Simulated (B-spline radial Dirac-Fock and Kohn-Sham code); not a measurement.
# Energy-loss ionisation edge N3 (4p3/2) of Xe

System: the free xenon atom, [Kr] 4d10 5s2 5p6. Method: the first Born approximation with generalised oscillator strengths from a Dirac-Hartree-Slater potential (longitudinal and transverse terms; continuum final states only, so no white lines or fine structure). Computed with a radial B-spline solver. The edge is taken at 145.5 eV (tabulated value).

Generalised oscillator strength df/dE of the whole subshell in 10⁻³ per eV, against momentum transfer:

```csv
q (1/a₀),1 eV above,10 eV above,50 eV above,150 eV above
0.0400,3.18,3.38,2.94,2.48
0.0695,3.19,3.45,2.95,2.48
0.121,3.20,3.67,2.95,2.49
0.210,3.24,4.33,2.97,2.49
0.365,3.35,6.24,3.02,2.49
0.634,3.70,11.5,3.21,2.52
1.10,4.73,23.4,4.08,2.67
1.91,6.24,37.0,7.29,3.59
3.33,3.62,24.9,8.97,6.34
5.78,0.590,4.06,2.15,2.48
10.0,0.00471,0.0929,0.0609,0.0919
17.5,0.000713,0.00241,0.00203,0.00297
30.3,3.24e-05,4.28e-05,4.90e-05,7.65e-05
```

As q goes to zero the values tend to the optical oscillator strength. At 150 eV above the edge the largest value on this grid is at q = 3.33 per a₀; a free electron at rest would take up the loss of 296 eV at q = 4.66 per a₀, where the Bethe ridge forms once the loss is well above the edge energy.
